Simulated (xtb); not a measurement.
Intended: CdS (SMILES [S]=[Cd]), singlet, geometry from GFN2-xTB (such geometries of metal compounds can be far from the true shape), GFN2-xTB with ALPB(water) in xtb.

xtb was given this input:
```
$ xtb mol.xyz --gfn 2 --chrg 0 --uhf 0 --alpb water --json

# file mol.xyz
2
Cd   -0.00000000   -0.00000000   -0.55920001
S     0.00000000    0.00000000    1.67760003
```

It wrote (shortened):

```
########################################################################
[ERROR] Program stopped due to fatal error
-2- reading geometry input 'mol.xyz' failed
-1- Error: Atom number missmatch in xyz file
 --> mol.xyz:1:1
  |
1 | 2
  | ^ found 1 atoms in input
  |
########################################################################
```

Q: Why isn't this the intended calculation, and what should change?

A: The XYZ file lacks its comment line. The program stops before any SCF cycle: `-1- Error: Atom number missmatch in xyz file`. Mend: add the second line.
```diff
 2
+
```
The mended run converges to -3.80986 Eh.
